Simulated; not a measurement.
Species: neutral darmstadtium. Configuration: [Rn] 5f14 6d9 7s1 (a chosen configuration; the ground configuration is not known). Method: Dirac Kohn-Sham, PBE, spin-unpolarised, spherical densities, point nucleus; open shells fill j = l - 1/2 first; computed with a radial shooting solver on a logarithmic mesh with Libxc functionals.

Spin-orbit splittings of the eigenvalues, e(l+1/2) - e(l-1/2), with zeta = 2 splitting/(2l+1) and mean radii in bohr:

| shell | occ. | splitting (eV) | zeta (eV) | <r> j=l-1/2 | <r> j=l+1/2 |
|---|---|---|---|---|---|
| 2p | 6 | 9833 | 6556 | 0.03247 | 0.04557 |
| 3p | 6 | ? | ? | 0.1020 | 0.1253 |
| 3d | 10 | 411.6 | 164.6 | 0.1069 | 0.1133 |
| 4p | 6 | 669.7 | 446.5 | 0.2322 | 0.2751 |
| 4d | 10 | 109.6 | 43.83 | 0.2667 | 0.2782 |
| 4f | 14 | 31.98 | 9.136 | 0.2577 | 0.2631 |
| 5p | 6 | 188.5 | 125.6 | 0.4788 | 0.5641 |
| 5d | 10 | 26.79 | 10.71 | 0.5998 | 0.6259 |
| 5f | 14 | 5.349 | 1.528 | 0.7452 | 0.7639 |
| 6p | 6 | 36.68 | 24.45 | 1.051 | 1.300 |
| 6d | 9 | 2.391 | 0.9564 | 1.843 | 2.038 |

Estimate the 3p splitting.

Answer. 2369 eV (zeta = 1579 eV).

Cost: the calculation behind this took 0.24 s of wall time on one thread of Arm Neoverse V2. The host was shared with other jobs, which can slow a run.
